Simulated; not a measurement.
One change: `[Cl][GeH]1[CH2][O]1` becomes `[F][GeH]1[CH2][O]1`.

PBE0-D4/def2-TZVP geometries, multiplicity 1.

Scalar relativity is left out up to krypton.

| property | `[Cl][GeH]1[CH2][O]1` |
| --- | --- |
| size of the dipole moment (PBE/def2-TZVPP) / D | 2.18 |
| size of the dipole moment (B3LYP/def2-TZVPP) / D | 2.38 |
| LUMO energy (PBE0/def2-TZVPP) / eV | -1.13 |
| HOMO energy (ωB97M-V/def2-TZVPP) / eV | -9.65 |
| LUMO energy (B3LYP/def2-TZVPP) / eV | -1.42 |
| HOMO energy (PBE/def2-TZVPP) / eV | -6.30 |

**Question.** What does the change do to each property? (Estimate.)

**Answer.** Computed: 
| property | `[F][GeH]1[CH2][O]1` | shift |
| --- | --- | --- |
| size of the dipole moment (PBE/def2-TZVPP) / D | 2.48 | 0.30 |
| size of the dipole moment (B3LYP/def2-TZVPP) / D | 2.72 | 0.34 |
| LUMO energy (PBE0/def2-TZVPP) / eV | -0.95 | 0.18 |
| HOMO energy (ωB97M-V/def2-TZVPP) / eV | -9.83 | -0.18 |
| LUMO energy (B3LYP/def2-TZVPP) / eV | -1.27 | 0.15 |
| HOMO energy (PBE/def2-TZVPP) / eV | -6.39 | -0.09 |

With PBE0 the HOMO falls by 0.14 eV and the LUMO rises by 0.18 eV, so the gap widens by about 0.32 eV. PBE moves the HOMO by -0.09 eV and ωB97M-V by -0.18 eV. Dipoles are sizes alone; their direction can turn.

B3LYP here is the variant with VWN-RPA as its local correlation; programs differ in this.

Positive LUMOs are unbound, so they and the gaps depend on the basis.

Wall times of runs on species here (7 atoms): PBE0-D4/def2-TZVPP single point (2 runs), 1.6 to 3.1 s each; B97M-V/def2-TZVPP single point (2 runs), 4.1 to 9.5 s each; PBE0-D4/def2-TZVP relaxation (2 runs), 14 to 32 s each; PBE0-D4/def2-TZVP vibrational analysis (2 runs), 51 s to 1.8 min each. They ran on 2 threads of AMD EPYC 9R45 or Arm Neoverse V1. The hosts were shared, so the times are rough. The program was a development build.
